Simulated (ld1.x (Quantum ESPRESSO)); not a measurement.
Pseudopotential generation for chlorine: TM, PBE, non-relativistic.

ld1.x (Quantum ESPRESSO) 7.5 input, shortened:

```
&input
   title='Cl', zed=17., rel=0, dft='PBE', iswitch=3,
   config='[Ne] 3s2 3p5 3d-2'
 /
 &inputp
   pseudotype=2, tm=.true., lloc=-2, rcloc=0.75,
   nlcc=.false.
 /
3
2S  1  0   2.00   0.00  0.65  0.65  0.0
2P  2  1   6.00   0.00  0.80  0.80  0.0
3D  3  2  -2.00  -0.05  0.65  0.65  0.0
 &test
   configts(1)='2s2 2p6 3s2 3p5'
 /
```

Occupied shells without a wave of their own: 3p, 3s. They enter only through the test configuration that unscreens the potential.

All-electron outer shells of the reference configuration (PBE, non-relativistic, ld1.x):

```
shell  level (eV)  outermost node (bohr)  outermost maximum (bohr)
   1s    -2740.49                      –                      0.06
   2s     -250.98                   0.12                      0.36
   2p     -191.57                      –                      0.30
   3s      -20.53                   0.56                      1.29
   3p       -8.61                   0.53                      1.43
```

Question: Estimate the cutoffs (Ry, on a coarse ladder) from which the occupation-weighted sum of valence levels, in a spherical-Bessel basis at the reference potential, stays within 10 and 1 mRy of its value at 400 Ry.

Answer: 300 Ry and over 300 Ry.

Question: What does a ghost test show?

Answer: No extra level below or beside the all-electron valence levels (s, p, d, f tested).

Question: Tests: 2s2 2p6 3s2 3p4; 2s2 2p6 3s2 3p3; 2s2 2p6 3s2 3p2; 2s2 2p6 3s1 3p5; 2s1 2p6 3s2 3p5; 2s2 2p6 3s2 3p5.3; 2s2 2p6 3s1 3p6. Which has the largest error in its energy relative to the reference configuration, and how large is it?

Answer: 2s2 2p6 3s2 3p2, with +5291 meV (all-electron minus pseudo) on +77.66 eV.

The calculation behind this took 1.4 s on one thread (processor not recorded).
